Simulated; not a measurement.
Conformers of C3H6O (SMILES C=CCO), B3LYP-D3(BJ)/def2-TZVP minima.

A (charge 0, multiplicity 1):
```xyz
10

C     -1.4517     0.3857    -0.4393
C     -0.6124    -0.5471    -0.0139
C      0.8366    -0.3350     0.2804
O      1.2016     1.0150     0.0419
H     -2.4915     0.1560    -0.6311
H     -1.1210     1.4018    -0.6056
H     -0.9591    -1.5636     0.1489
H      1.4295    -1.0179    -0.3457
H      1.0311    -0.6149     1.3262
H      2.1370     1.1200     0.2384
```

B (charge 0, multiplicity 1):
```xyz
10

C      1.39715     0.69077     0.00461
C      0.37612     0.03509     0.54190
C     -0.64788    -0.71786    -0.24775
O     -1.97088    -0.23933    -0.00327
H      2.11409     1.22919     0.61110
H      1.55653     0.70422    -1.06820
H      0.22832     0.03917     1.61814
H     -0.40346    -0.67909    -1.31616
H     -0.66682    -1.76794     0.05212
H     -1.98317     0.70579    -0.19250
```

C (charge 0, multiplicity 1):
```xyz
10

C      1.47516    -0.51367    -0.57208
C      0.21002    -0.56778    -0.17978
C     -0.56295     0.59648     0.35840
O     -1.70945     0.91451    -0.43301
H      2.03913     0.41142    -0.52975
H      1.99556    -1.38611    -0.94593
H     -0.32943    -1.51120    -0.23632
H     -0.86282     0.40011     1.39654
H      0.05630     1.49365     0.35697
H     -2.31150     0.16258    -0.42062
```

D (charge 0, multiplicity 1):
```xyz
10

C      1.230    -0.684     0.385
C      0.571     0.040    -0.509
C     -0.787     0.642    -0.308
O     -1.420     0.289     0.908
H      0.823    -0.876     1.370
H      2.207    -1.095     0.167
H      1.014     0.231    -1.483
H     -1.421     0.390    -1.170
H     -0.706     1.733    -0.295
H     -1.509    -0.671     0.935
```

Codes used: the program with Gaussian orbitals. Values without a source in brackets are computed.

Question: Rank these by electronic energy (lowest first), as BLYP/def2-TZVPP gives it.

Answer: B (0.00 kcal/mol), D (0.45 kcal/mol), A (1.27 kcal/mol), C (1.36 kcal/mol)
